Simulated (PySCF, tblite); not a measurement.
C6H2F3OP.
SMILES with atom numbers: `[CH:1]#[C:2][c:3]1[cH:4][p:5][c:6]([C:7]([F:8])([F:9])[F:10])[o:11]1` (hydrogens: H12 on C1; H13 on C4)

Structure optimised with GFN2-xTB, isolated species.

(1) What internal coordinates does the optimisation give?

## Answers

(1) 
```csv
bond,length (bohr),order
C1≡C2,2.269,triple
C2–C3,2.662,single
C3–C4,2.591,aromatic
C4–P5,3.324,aromatic
P5–C6,3.248,aromatic
C6–C7,2.808,single
"C7–F8, C7–F9, C7–F10",2.537,single
C6–O11,2.541,aromatic
C3–O11,2.529,aromatic
C1–H12,1.983,single
C4–H13,2.029,single
```

Bonds in one row agree within 0.02 bohr and their mean is given. Orders are formal, as drawn. A selection of angles:
```csv
angle,degrees
C1–C2–C3,179.2
C2–C3–C4,126.5
C2–C3–O11,118.6
C4–C3–O11,114.9
C3–C4–P5,111.5
C4–P5–C6,86.6
P5–C6–C7,126.3
P5–C6–O11,116.6
C7–C6–O11,117.1
C6–C7–F8,113.4
C6–C7–F10,110.0
F8–C7–F9,106.1
F8–C7–F10,106.8
C3–O11–C6,110.4
```

Dihedral angles: P5–C6–C7–F8 -119° (anticlinal).

P5 (phosphorus bonded to 2 C) is bent (angle 86.6°). The 2 C–P bonds span 1.719 Å (P5–C6, aromatic) to 1.759 Å (C4–P5, aromatic), a spread of 0.040 Å. All 3 C–F bonds measure 1.341 to 1.344 Å. The 5-membered ring C3–C4–P5–C6–O11 has internal angles of 86.6° to 116.6° (sum 540°, against 540° for a flat polygon); it is planar, 0.00 Å rms from its mean plane, widest ring torsion 0°. The C–C distances run from 1.201 Å (C1≡C2, drawn triple) to 1.486 Å (C6–C7, drawn single), a spread of 0.285 Å. O11 (furan-type oxygen) is bent (angle 110.4°).

Point group: Cs (tolerance 0.08 Å). Its GFN2-xTB frequencies are all real (lowest 25 cm⁻¹). 2 starts were optimised and ended at 0.00 and 0.77 kcal/mol (GFN2-xTB); the lowest of these is shown.

The numbers are calculated, not measured.

Timing: one of the runs behind this, the PBE0/pcSseg-1 NMR shielding run (13 atoms in its input), needed 90 s of wall time on one thread (processor not recorded).
